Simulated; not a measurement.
Calculated with an electronic-structure code (gas phase, PBE0-D4/def2-TZVP geometries, no zero-point term in ΔE). CBS: MP2 limit from def2 TZ/QZ plus the TZ coupled-cluster correction, frozen cores. Functionals use def2-TZVPP. For Br outer-core shells are correlated without core-valence functions, which leaves a few kJ/mol of doubt a bond. Scalar relativity is left out up to krypton. One conformer a species, not always the lowest.

`BN(CC)[SiH2]Cl` + `C[Si](O)(O)Br` → `CO[Si](C)(O)Br` + `BN(C)[SiH2]Cl`  (substitution at a C–C bond)

`BN(CC)[SiH2]Cl`:

Z-matrix (Å, degrees):
```
C
N 1 1.469
C 1 1.516 2 112.3
H 1 1.092 2 108.0 3 121.7
H 1 1.095 2 109.2 3 -122.7
B 2 1.400 1 121.2 3 -91.6
Si 2 1.734 1 117.6 3 89.6
H 3 1.092 1 111.3 2 -59.5
H 3 1.092 1 110.5 2 -179.5
H 3 1.092 1 110.4 2 60.6
H 6 1.197 2 119.3 1 179.6
H 6 1.199 2 119.2 1 -0.4
Cl 7 2.058 2 110.1 1 69.2
H 7 1.481 2 110.2 1 -46.8
H 7 1.474 2 109.5 1 -171.3
```

`C[Si](O)(O)Br`:

```xyz
10

C     0.915   -0.483    0.980
Si   -0.258    0.063   -0.328
O    -1.113    1.402    0.064
O     0.612    0.351   -1.673
Br   -1.768   -1.553   -0.704
H     0.381   -0.731    1.899
H     1.625    0.320    1.194
H     1.472   -1.363    0.653
H    -2.019    1.280    0.348
H     0.154    0.714   -2.433
```

`CO[Si](C)(O)Br`:

Z-matrix (Å, degrees):
```
C
O 1 1.409
H 1 1.094 2 111.2
H 1 1.095 2 111.3 3 -121.5
H 1 1.091 2 108.0 3 119.5
Si 2 1.627 1 126.9 3 55.7
O 6 1.626 2 108.2 1 -170.1
C 6 1.842 2 114.3 1 69.1
Br 6 2.242 2 107.0 1 -51.6
H 7 0.959 6 117.9 2 55.6
H 8 1.091 6 110.5 2 -178.9
H 8 1.093 6 109.8 2 61.2
H 8 1.092 6 110.8 2 -59.0
```

`BN(C)[SiH2]Cl`:

```xyz
12

B     1.120    0.904   -0.824
N     0.169    0.216   -0.062
C    -0.755    0.908    0.832
Si    0.038   -1.513   -0.147
Cl   -1.800   -2.040   -0.907
H     1.200    2.095   -0.725
H     1.838    0.286   -1.555
H    -0.526    1.973    0.839
H    -0.673    0.526    1.854
H    -1.789    0.774    0.504
H     0.088   -2.081    1.220
H     1.090   -2.047   -1.030
```

```csv
level,ΔE (kJ/mol)
B2PLYP,56.9
MP2/def2-QZVPP,66.1
```

What does CCSD(T)/CBS give? (Best estimate.)

Computed: +62.1 kJ/mol. The listed levels differ from it by -5.2, 4.0 kJ/mol.

Largest T1 diagnostic among the species: 0.011.

In def2-TZVPP, CCSD(T) changes the Hartree–Fock value by +10.1 kJ/mol (the triples alone add +0.8 kJ/mol) and MP2 changes it by +15.0 kJ/mol.

CCSD(T)/CBS has its own doubt, a few kJ/mol and more with outer-core shells, so smaller differences from it don't rank the levels.

Wall-clock times of runs on species here (10 to 15 atoms): PBE0-D4/def2-TZVPP single point (4 runs), 2 to 5.5 s each on 2 to 4 threads, plus one NVIDIA H100 GPU for 2 of the runs; MP2/def2-QZVPP single point (4 runs), 4.2 to 27 s each on 2 to 4 threads, plus one NVIDIA H100 GPU for 3 of the runs; CCSD(T)/def2-TZVPP single point (4 runs), 7.5 s to 2 min each on 2 to 4 threads, plus one NVIDIA H100 GPU for 3 of the runs; PBE0-D4/def2-TZVP relaxation (4 runs), 31 to 66 s each on 2 to 4 threads, plus one NVIDIA H100 GPU for 3 of the runs; PBE0-D4/def2-TZVP vibrational analysis (2 runs), 87 s to 3.1 min each on 2 to 4 threads, plus one NVIDIA H100 GPU for one of the runs. They ran on AMD EPYC 7R13 or Intel Xeon Platinum 8259CL. The hosts and some GPUs were shared, and the program was a development build.
